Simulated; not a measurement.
Reactions of `CCB(C)O`.

Calculated with an electronic-structure code (gas phase, PBE0-D4/def2-TZVP geometries, no zero-point term in ΔE). CBS: MP2 limit from def2 TZ/QZ plus the TZ coupled-cluster correction, frozen cores. This one scheme is used for every species. Functionals use def2-TZVPP. def2 core potentials past Kr. For Ge, I outer-core shells are correlated without core-valence functions, which leaves a few kJ/mol of doubt a bond. Scalar relativity is left out up to krypton. Each species was taken in one conformer, which may not be the lowest.

| reaction | r2SCAN-D4 (eV) | CCSD(T)/CBS(def2) (eV) |
| --- | --- | --- |
| `CCB(C)O` + `O[SiH](F)[SiH2]I` → `CB(O)[SiH2]I` + `CC[SiH](O)F` | 0.13 | 0.11 |
| `CCB(C)O` + `CNC` → `CCN(C)C` + `CBO` | 0.56 | 0.52 |
| `CCB(C)O` + `OC[S][GeH3]` → `CB(O)SCO` + `C[CH2][GeH3]` | -0.12 | -0.13 |
| `CCB(C)O` + `FB(S)S` → `CB(O)S` + `CCB(F)S` | -0.14 | -0.15 |
| `CCB(C)O` + `CC(C)(C)S` → `CCB(O)S` + `CC(C)(C)C` | -0.75 | -0.72 |
| `CCB(C)O` + `[SiH3]OB(O[SiH3])O[SiH3]` → `CCB(O)O[SiH3]` + `CB(O[SiH3])O[SiH3]` | 0.05 | 0.05 |
| `CCB(C)O` + NH₃ → `CB(O)CN` + CH₄ | 0.35 | 0.39 |
| `CCB(C)O` + `CB(F)BCl` → `CCB(O)BCl` + `CB(C)F` | -0.02 | -0.04 |
| `CCB(C)O` + CH₃NH₂ → `CNB(C)O` + `CC` | -1.16 | -1.14 |
| `CCB(C)O` + `N[Si](F)(F)F` → `CN[Si](F)(F)F` + `CCBO` | 1.02 | 0.97 |

Largest T1 diagnostic: 0.013, for `FB(S)S`.

Wall times of runs on species here: PBE0-D4/def2-TZVP vibrational analysis (23 runs), 1.7 s to 6.1 min each. They ran on 2 to 4 threads of various AMD EPYC, Arm Neoverse and Intel Xeon processors (where recorded), plus one NVIDIA H100 GPU for 2 of the runs. Some shared hosts and GPUs; development build.
